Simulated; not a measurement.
Cm21+, 75 electrons, occupied as [Xe] 4f14 5d7. Method: scalar-relativistic Kohn-Sham, PBE, spin-polarised, spherical densities, finite nucleus; open shells are filled with parallel spins first (spin-orbit coupling, left out, can overturn this in heavy ions); Fermi nuclear charge, rms radius 5.8153 fm; computed with a radial shooting solver on a logarithmic mesh with Libxc functionals.

Radial electron density D(r) = 4 pi r^2 rho(r):

| r (bohr) | D(r) (e/bohr) | spin D(r) |
|---|---|---|
| 0.000891 | 23.93 | -0.000203 |
| 0.00116 | 33.18 | -0.000278 |
| 0.001511 | 45.23 | -0.000372 |
| 0.001983 | 60.84 | -0.000490 |
| 0.002582 | 78.89 | -0.000616 |
| 0.003362 | 98.69 | -0.000740 |
| 0.004378 | 118.0 | -0.000839 |
| 0.005747 | 133.5 | -0.000880 |
| 0.007483 | 140.5 | -0.000815 |
| 0.009744 | 137.5 | -0.000512 |
| 0.01279 | 127.8 | 0.000703 |
| 0.01665 | 122.9 | 0.00535 |
| 0.02169 | 135.3 | 0.0219 |
| 0.02846 | 166.0 | 0.0755 |
| 0.03706 | 189.8 | 0.209 |
| 0.04826 | 181.4 | 0.476 |
| 0.06284 | 155.2 | 0.838 |
| 0.08249 | 159.4 | 1.02 |
| 0.1074 | 184.4 | 0.618 |
| 0.1399 | 161.8 | 0.00662 |
| 0.1836 | 117.1 | 0.570 |
| 0.239 | 127.8 | 1.91 |
| 0.3113 | 126.3 | 1.20 |
| 0.4086 | 72.63 | 0.00586 |
| 0.532 | 43.51 | 3.02 |
| 0.6927 | 33.88 | 5.95 |
| 0.902 | 15.15 | 3.73 |
| 1.184 | 2.621 | 0.794 |
| 1.542 | 0.1618 | 0.0562 |
| 2.007 | 0.002549 | 0.000951 |

D(r) has 4 maxima, at r = 0.00785, 0.0398, 0.112, 0.274 bohr, and minima at 0.0161, 0.0703, 0.196 bohr, inside which lie 1.83, 10.79, 30.09 electrons.

Run time: the run behind this took 0.26 s of wall time on one thread (processor not recorded).
